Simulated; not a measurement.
**A geometry optimisation of CH6AlBGe with PBE0-D3(BJ)/def2-SVP**

The starting geometry of this gas-phase singlet was optimised with GFN2-xTB.

```xyz
10

C     0.0853    1.0465    0.5235
Al    1.3885   -0.3707   -0.2164
B    -0.1745    1.3272   -0.9340
Ge    1.4402    1.1340   -2.3314
H     1.7426   -1.6423    0.5706
H     2.6139    0.6889   -0.7093
H     1.1292   -0.7807   -1.8641
H    -1.2774    1.2858   -1.3540
H    -0.7250    1.0042    1.2483
H     0.9743    1.5005    0.9997
```

Task: Predict what becomes of its bonds when it is optimised with PBE0-D3(BJ)/def2-SVP.

Result: New bonds form, giving a structure with H6 bridging Al2 and Ge4, H7 bridging Ge4 and Al2, given below by its coordinates. Contacts that close: Al2–B3 (2.42 → 2.25 Å), Ge4–H6 (2.05 → 1.77 Å), Ge4–H7 (2.00 → 1.71 Å).

The energy falls by 0.44 eV over 11 steps:

| step | E − E(last) (eV) |
| --- | --- |
| 1 | 0.442 |
| 2 | 0.057 |
| 3 | 0.015 |
| 4 | 0.003 |
| 5 | 0.001 |
| 7 | 0.000 |
| 8 | 0.000 |
| 9 | 0.000 |
| 10 | 0.000 |
| 11 | 0.000 |

Final geometry (Å):

```xyz
10

C     0.0673    1.1376    0.5901
Al    1.2678   -0.3352   -0.1622
B    -0.1501    1.2586   -0.8872
Ge    1.5200    1.0179   -2.2594
H     1.7002   -1.6926    0.5188
H     2.5277    0.7086   -0.8422
H     1.2461   -0.6530   -2.0066
H    -1.2512    1.1589   -1.3852
H    -0.7357    1.0598    1.3332
H     1.0050    1.5326    1.0336
```

Frequencies at the end are all real (lowest 228 cm⁻¹). Run with an electronic-structure code, 17 s on 2 threads of Intel(R) Xeon(R) 6975P-C (Granite Rapids), on a shared host.
